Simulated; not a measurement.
Values are calculated unless marked as measured or tabulated.
The einsteinium ion Es51+, 48 electrons, occupied as [Kr] 4d10 4f2. Level of theory: scalar-relativistic Kohn-Sham, LB94 model potential, spin-polarised, spherical densities, finite nucleus; open shells are filled with parallel spins first (spin-orbit coupling, left out, can overturn this in heavy ions); Fermi nuclear charge, rms radius 5.85 fm (estimated from 0.836 A^(1/3) + 0.57 fm) (a radial shooting solver on a logarithmic mesh with Libxc functionals).

Radial electron density D(r) = 4 pi r^2 rho(r):

| r (bohr) | D(r) (e/bohr) | spin D(r) |
|---|---|---|
| 0.0005739 | 16.42 | -0.0000207 |
| 0.000647 | 19.16 | -0.0000241 |
| 0.0007295 | 22.30 | -0.0000279 |
| 0.0008225 | 25.89 | -0.0000323 |
| 0.0009274 | 29.98 | -0.0000371 |
| 0.001046 | 34.61 | -0.0000426 |
| 0.00117 | 39.45 | -0.0000482 |
| 0.001319 | 45.24 | -0.0000547 |
| 0.001487 | 51.66 | -0.0000619 |
| 0.001676 | 58.73 | -0.0000695 |
| 0.00189 | 66.42 | -0.0000774 |
| 0.002131 | 74.70 | -0.0000857 |
| 0.002403 | 83.47 | -0.0000939 |
| 0.002709 | 92.62 | -0.000102 |
| 0.003055 | 102.0 | -0.000109 |
| 0.003444 | 111.2 | -0.000115 |
| 0.003883 | 120.2 | -0.000120 |
| 0.004378 | 128.4 | -0.000123 |
| 0.004897 | 135.1 | -0.000123 |
| 0.005521 | 140.9 | -0.000121 |
| 0.006225 | 144.9 | -0.000116 |
| 0.007019 | 146.8 | -0.000109 |
| 0.007914 | 146.5 | -0.000101 |
| 0.008923 | 144.2 | -0.0000943 |
| 0.01006 | 140.2 | -0.0000911 |
| 0.01134 | 135.4 | -0.0000949 |
| 0.01279 | 130.9 | -0.000109 |
| 0.01442 | 127.9 | -0.000134 |
| 0.01626 | 127.9 | -0.000168 |
| 0.01833 | 132.1 | -0.000196 |
| 0.02067 | 140.7 | -0.000183 |
| 0.02312 | 152.5 | -0.0000654 |
| 0.02607 | 167.6 | 0.000321 |
| 0.02939 | 182.5 | 0.00128 |
| 0.03314 | 194.1 | 0.00343 |
| 0.03736 | 199.3 | 0.00796 |
| 0.04212 | 196.5 | 0.0172 |
| 0.0475 | 186.7 | 0.0353 |
| 0.05355 | 173.5 | 0.0701 |
| 0.06038 | 162.3 | 0.135 |
| 0.06808 | 158.2 | 0.251 |
| 0.07676 | 163.4 | 0.450 |
| 0.08654 | 174.9 | 0.778 |
| 0.09758 | 185.4 | 1.29 |
| 0.1091 | 186.2 | 1.98 |
| 0.1231 | 172.7 | 2.99 |
| 0.1387 | 146.1 | 4.25 |
| 0.1564 | 116.0 | 5.69 |
| 0.1764 | 94.13 | 7.10 |
| 0.1989 | 87.25 | 8.22 |
| 0.2242 | 92.27 | 8.75 |
| 0.2528 | 98.66 | 8.49 |
| 0.285 | 95.89 | 7.44 |
| 0.3214 | 80.42 | 5.81 |
| 0.3624 | 56.85 | 3.99 |
| 0.4086 | 33.39 | 2.37 |
| 0.457 | 16.96 | 1.27 |
| 0.5152 | 6.661 | 0.541 |
| 0.5809 | 2.065 | 0.188 |
| 0.655 | 0.4933 | 0.0519 |
| 0.7385 | 0.08840 | 0.0110 |
| 0.8327 | 0.01151 | 0.00173 |
| 0.9388 | 0.001051 | 0.000194 |

D(r) has 4 maxima, at r = 0.00736, 0.0380, 0.104, 0.261 bohr, and minima at 0.0154, 0.0675, 0.199 bohr, inside which lie 1.82, 10.83, 29.52 electrons.

Timing: the run behind this needed 0.27 s on one thread (processor not recorded).
